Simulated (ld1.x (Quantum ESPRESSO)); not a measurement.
## Before and after: ultrasoft potential for Po (Z = 84)

ld1.x (Quantum ESPRESSO) 7.5 input, shortened:

```
&input
   title='Po', zed=84., rel=1, dft='PBESOL', iswitch=3,
   config='[Xe] 4f14 5d10 6s1.75 6p4.25'
 /
 &inputp
   pseudotype=3, tm=.true., lloc=-1, rcloc=2.50,
   nlcc=.true.
 /
4
6S  1  0   1.75   0.00  1.75  2.10  0.0
6S  1  0   0.00   2.00  1.75  2.10  0.0
6P  2  1   4.25   0.00  2.30  2.55  0.0
6P  2  1   0.00   0.05  2.30  2.55  0.0
 &test
   configts(1)='6s1.75 6p4.25'
 /
```

All-electron outer shells of the reference configuration (PBEsol, scalar-relativistic, ld1.x):

```csv
shell,level (eV),outermost node (bohr),outermost maximum (bohr)
5p,-106.57,0.47,0.83
5d,-33.60,0.50,0.99
6s,-17.22,0.96,1.79
6p,-5.81,1.11,2.30
```

Change: local potential all-electron potential smoothed inside 1.98 bohr (lloc = -1).

Cutoffs: the cutoffs (Ry, on a coarse ladder) from which the occupation-weighted sum of valence levels, in a spherical-Bessel basis at the reference potential, stays within 10 and 1 mRy of its value at 400 Ry; they do not see the model core or the augmentation charge, which bear on the density cutoff. Errors are all-electron minus pseudo energies relative to the spin-unpolarised reference configuration.

Task: What does the change do?

Result: Both files are so soft that the ladder of cutoffs tells neither apart; a bound ghost appears in d, which as a rule spoils a file; the errors of the 7 common tests hardly move; the range in which the s phases agree narrows (upper end at the end of the scan → 2.8). A state that the projectors do not describe sees the local part alone, so a deeper or shallower local part can create or remove a ghost.

```tsv
quantity	base	changed
cutoff, loose	8 Ry	8 Ry
cutoff, tight	12 Ry	12 Ry
bound ghosts	none	d
error for 6s2 6p4, meV [ΔE -2.84 eV]	-1.2	-1.2
error for 6s2 6p3, meV [ΔE 6.41 eV]	-8.2	-8.1
error for 6s2 6p2, meV [ΔE 23.46 eV]	-49	-49
error for 6s1 6p5, meV [ΔE 8.65 eV]	-18	-18
error for 6s2 6p0, meV [ΔE 83.64 eV]	-424	-424
error for 6s1 6p4, meV [ΔE 18.60 eV]	-42	-42
error for 6s2 6p4.3, meV [ΔE -4.23 eV]	-1.6	-1.6
s: phases at 2.75 bohr within 0.05 rad from the reference energy up to (Ry; the scan ends near 5)	to the end of the scan	2.8
p: phases at 2.75 bohr within 0.05 rad from the reference energy up to (Ry; the scan ends near 5)	3.8	3.4
lowest overlap eigenvalue by channel	s 0.42, p 0.51	s 0.40, p 0.45
```

 A true bound ghost makes a file unfit for plane-wave use even where its test errors are small: the radial tests pick states by their node count and pass the ghost by.

The phases are scanned on a grid, which can step over a narrow ghost, so a range of agreement may be shorter than given.

Of two timed runs behind this, the shorter needed 1.7 s of wall time and the longer 1.8 s, on one thread (processor not recorded).
